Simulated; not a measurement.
Reactions of C2H4Si, SMILES `C#C[SiH3]`.

Computed with an electronic-structure code on PBE0-D4/def2-TZVP structures; ΔE is electronic, products minus reactants. CBS: MP2 limit from def2 TZ/QZ plus the TZ coupled-cluster correction, frozen cores. This one scheme is used for every species, atoms too. Functionals use def2-TZVPP. B3LYP here is the variant with VWN-RPA as its local correlation; programs differ in this. No spin–orbit coupling; open shells (•) take unrestricted orbitals. Spin–orbit coupling would lower the free atoms: a little for C, F, Si. Elements past krypton have def2 core potentials. Bonds to Cd, In are less sure, by a few kJ/mol each and by 10 to 20 or more in all where they break to atoms, as the def2 sets lack core-valence functions. Each species was taken in one conformer, which may not be the lowest.

```
                                                                 reaction  B3LYP-D4 (kJ/mol)  HF/CBS(def2) (kJ/mol)  CCSD(T)/CBS(def2) (kJ/mol)
              `C#C[SiH3]` + `C[SiH2]C(=S)S` → `C#C[SiH2][SiH2]C` + `S=CS`                  7                      8                          10
     `C#C[SiH3]` + `C#[C][In]([F])[Cl]` → `C#C[SiH2]C#C` + `[F][InH][Cl]`                -27                    -16                         -18
                      `C#C[SiH3]` + `NB(F)F` → `FB(F)N[SiH3]` + acetylene                 -5                    -11                          -8
                                          `C#C[SiH3]` → 2 C• + 4 H• + Si•               2607                   1953                        2607
      `C#C[SiH3]` + `[SiH3]S[SiH2]S` → `[SiH3]S[SiH2]S[SiH3]` + acetylene                -33                    -19                         -35
                                    `C#C[SiH3]` + F• → `C#C[SiH2]`• + H–F               -187                    -88                        -191
        `C#C[SiH3]` + `CO[Si](O)(O)O` → `CO[Si](O)(O)O[SiH3]` + acetylene                -78                    -92                         -75
`C#C[SiH3]` + `O[SiH2][NH][AlH2]` → `[AlH2][NH][SiH2]O[SiH3]` + acetylene                -71                    -85                         -69
              `C#C[SiH3]` + `C[O][Cd][OH]` → `[OH][Cd][O][SiH3]` + `C#CC`               -155                   -173                        -160
                            `C#C[SiH3]` + `CC(N)=O` → `C#CNC(C)=O` + SiH₄                 92                    104                         104
```

Largest T1 diagnostic: 0.030, for `C#C[SiH2]`•, so its coupled-cluster energy is less sure.

Wall times of runs on species here (2 to 15 atoms): PBE0-D4/def2-TZVPP single point (24 runs), 0.15 to 6 s each on 2 to 4 threads, plus one NVIDIA H100 GPU for 2 of the runs; B3LYP-D4/def2-TZVPP single point (24 runs), 0.25 to 10 s each on 2 to 4 threads, plus one NVIDIA H100 GPU for 2 of the runs; PBE0-D4/def2-TZVP relaxation (24 runs), 0.76 s to 2.6 min each on 2 to 4 threads, plus one NVIDIA H100 GPU for 2 of the runs; CCSD(T)/def2-TZVPP single point (24 runs), 0.25 s to 6 min each on 2 to 4 threads, plus one NVIDIA H100 GPU for 2 of the runs; PBE0-D4/def2-TZVP vibrational analysis (18 runs), 1.2 s to 4.6 min each on 2 to 4 threads. They ran on various AMD EPYC, Arm Neoverse and Intel Xeon processors (where recorded). Some hosts and some GPUs were shared, so the times are rough. The program was a development build.
